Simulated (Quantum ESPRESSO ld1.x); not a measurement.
These are the eigenvalues of the occupied orbitals of an atom or ion with whole-number occupations (hartree). Calculated with ld1.x of Quantum ESPRESSO 7.5: scalar-relativistic Kohn-Sham, LDA (Slater exchange, Perdew-Zunger correlation), spin-polarised, spherical densities, point nucleus.

| orbital | eigenvalue |
|---|---|
| 1s | -4715.45 |
| 2s | -1187.86 |

Which element is it, and in what charge state? The configuration may be excited. Open shells, if any, are filled with parallel spins first.

Answer. Z = 92, uranium, charge +88: U88+ in [He] 2s2. The 1s level, -4715.5 hartree, gives Z - s = 97.1 by -(Z - s)^2/2, which with screening and relativity narrows Z to a few neighbours, and with so few levels the electron count can be read from the list.

Time and hardware: the run behind this took 0.59 s (wall time) on one thread (processor not recorded).
